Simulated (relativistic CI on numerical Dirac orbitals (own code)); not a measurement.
Input to a radial Dirac CI calculation:

```
atom Th  Z=90  charge=88  electrons=2
nucleus A=232  rms_radius_fm=5.7848
hamiltonian dirac-coulomb  breit=on  qed=on  c_scale=1
orbitals kli  potential=per-configuration
slater_scale 0.9
correlation none
mixing on
configurations
  1s2
  1s 2p
  1p 2p
  1s 1p
end
```

Question: How did the run end?

Answer: The self-consistent field of one configuration failed: SCF of 1p 2p ended with code -1.
